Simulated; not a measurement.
```yaml
crystal:
  periodic: [false, false, false]
  atoms:
    - {symbol: Si, position_ang: [-1.584247, -1.399656, -1.063688]}
    - {symbol: Si, position_ang: [-0.922179, 2.054645, -0.726916]}
    - {symbol: Si, position_ang: [0.472646, -0.321391, 2.366716]}
    - {symbol: Si, position_ang: [0.861353, -2.005876, 0.458996]}
    - {symbol: Si, position_ang: [1.519164, 1.427561, 0.793819]}
    - {symbol: Si, position_ang: [-0.573848, 0.342221, -2.382022]}
    - {symbol: C, position_ang: [-0.067692, -0.046773, 0.611535]}
    - {symbol: C, position_ang: [1.439646, -0.305198, 0.300915]}
    - {symbol: C, position_ang: [-1.144834, 0.254467, -0.359357]}
basis:
  gaussian: {orbitals: def2-TZVPD, initial_orbitals: start.molden}
total_charge: -1
magnetization: {spin_polarized: true, initial_magnetization: 1}
hamiltonian: {xc: pbe0, dispersion: d4}
scf: {omitted_lower_state_checks: [starts]}
output: {orbitals: {seedname: orbitals}}
```

The file start.molden holds the orbitals of an earlier run on this structure, at another level or in another basis.

```sh
$ dft run in.yaml --threads 4 --pin off --events-out ev --progress --plain --max-ram 4787MiB
```

Task: Does this run fit into the memory that it is given?

Result: No. It has 369 basis functions, and the program plans for 4.91 GiB where 4.67 GiB are given.

The PBE0-D4/def2-TZVPD single point behind this (9 atoms in its input) lasted 7 s of wall time on 4 threads of Arm Neoverse V1. The host was shared with other jobs. The program was a development build.
